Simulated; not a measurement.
The arsenic ion As2+, 31 electrons, occupied as [Ar] 3d10 4p1 4d2 (not the ground configuration).

All-electron calculation, non-relativistic Kohn-Sham, PBEsol, spin-polarised, spherical densities, point nucleus; open shells are filled with parallel spins first. Program: a radial shooting solver on a logarithmic mesh with Libxc functionals.

Energy parts (hartree):
| part | energy |
|---|---|
| total | -2231.21423 |
| kinetic | 2229.73622 |
| electron-nucleus | -5306.53544 |
| Hartree | 925.83282 |
| exchange-correlation | -80.24784 |

Orbitals (lengths in bohr, moments of r in powers of bohr):
orbital  occ.  eigenvalue (hartree)      <r>       <r^4>
1s up       1             -424.9016  0.04640  0.00002114
1s down     1             -424.8992  0.04640  0.00002114
2s up       1             -54.26130   0.2068    0.004373
2s down     1             -54.25660   0.2068    0.004372
2p up       3             -48.65889   0.1789    0.003062
2p down     3             -48.65413   0.1789    0.003062
3s up       1              -7.87417   0.6094      0.2928
3s down     1              -7.86740   0.6091      0.2916
3p up       3              -5.98167   0.6214      0.3522
3p down     3              -5.97394   0.6209      0.3494
3d up       5              -2.65378   0.6679      0.7038
3d down     5              -2.64190   0.6641      0.6730
4p up       1              -1.05021    2.035       34.39
4p down     0              -0.93885    1.970       30.01
4d up       2              -0.51503    2.902       149.3

The highest occupied level is 4d up at -14.015 eV. The configuration is held as typed, so some empty levels lie below it. Summed over all electrons, <r^2> = 33.49 bohr^2, which gives a Langevin (diamagnetic) susceptibility term of -26.5 x 10^-6 cm^3/mol. Virial ratio -V/T = 2.00066. The density falls to 0.001 e/bohr^3 at r = 4.39 bohr.

The calculation behind this took 0.13 s of wall time on one thread (processor not recorded).
